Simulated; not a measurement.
hydrogen bromide (HBr), singlet, geometry from GFN2-xTB; the program with SVWN5/aug-cc-pVDZ.

This input is right and runs as meant.

Input for the program:
Input:
```yaml
crystal:
  periodic: [false, false, false]
  atoms:
    - {symbol: Br, position_ang: [-0.00000000, -0.00000000, -0.03893503]}
    - {symbol: H, position_ang: [0.00000000, 0.00000000, 1.36272591]}
basis:
  gaussian:
    orbitals: aug-cc-pVDZ
hamiltonian:
  xc: {name: SVWN5}
```

It converges to -2571.16802 Eh.

Edit:
Input:
```diff
 hamiltonian:
-  xc: {name: SVWN5}
+  xc: {name: SVW5N}
```

**Question.** Predict the outcome of the edited job.

**Answer.** The functional is misspelt as SVW5N. The program stops before any SCF cycle: `Error: YAML parse error: error: line 10 column 7: hamiltonian.xc: no functional is named "SVW5N"; the names, which are not case-sensitive, are SVWN5, SPW92, PBE, PBE0, PBEsol, revPBE, revPBE0, RPBE, rPW86-PBE, HSE06, wPBEh, LC-wPBE, HISS, HF, BLYP, B3LYP, …` (the list goes on).

Edit:
Input:
```diff
   atoms:
-    - {symbol: Br, position_ang: [-0.00000000, -0.00000000, -0.03893503]}
-    - {symbol: H, position_ang: [0.00000000, 0.00000000, 1.36272591]}
+    - {symbol: Br, position_ang: [-0.00000000, -0.00000000, -0.07357654]}
+    - {symbol: H, position_ang: [0.00000000, 0.00000000, 2.57517875]}
 basis:
```

**Question.** Predict the outcome of the edited job.

**Answer.** Coordinates in bohr were typed under position_ang. The run ends without an error, but with the wrong result: -2571.03206 Eh against -2571.16802 Eh for the correct input (85.3 kcal/mol).

Edit:
```diff
 crystal:
-  periodic: [false, false, false]
   atoms:
```

**Question.** Predict the outcome of the edited job.

**Answer.** periodic was left out. The program stops before any SCF cycle: `Error: YAML parse error: error: line 2 column 3: crystal: missing field 'lattice' (a structure is typed as 'lattice' and 'atoms', a molecule's as 'atoms' in Å alone, or read from a run's directory, 'checkpoint')`.

Edit:
Input:
```diff
   gaussian:
-    orbitals: aug-cc-pVDZ
+  orbitals: aug-cc-pVDZ
 hamiltonian:
```

**Question.** What happens when this is run?

**Answer.** The block under gaussian lost its indent. The program stops before any SCF cycle: `Error: YAML parse error: error: line 7 column 11: 'gaussian:' is empty; name the basis at 'orbitals', or remove the key`.
